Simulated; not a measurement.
The numbers below are computed, except where a source is named.
Task: The mean radii <r> (bohr) of the occupied orbitals of an atom or ion are listed with their occupations. Level of theory: non-relativistic Kohn-Sham, SCAN, spin-polarised, spherical densities, point nucleus; meta-GGA in the generalised Kohn-Sham scheme (a radial shooting solver on a logarithmic mesh with Libxc functionals).

orbital  occ.      <r>
1s up       1  0.01641
1s down     1  0.01640
2s up       1  0.06689
2s down     1  0.06707
2p up       3  0.05621

Name the element and its charge. Open shells, if any, are filled with parallel spins first.

Result: Z = 92, uranium, charge +85: U85+ in [He] 2s2 2p3. The 1s radius gives Z: for a bare nucleus <r> = 1.5/Z, 0.0163 bohr for Z = 92, and screening makes it slightly larger (0.01641 here). The occupations add up to 7, and the charge is Z minus that.

Run time: the run behind this took 0.04 s on one thread (processor not recorded).
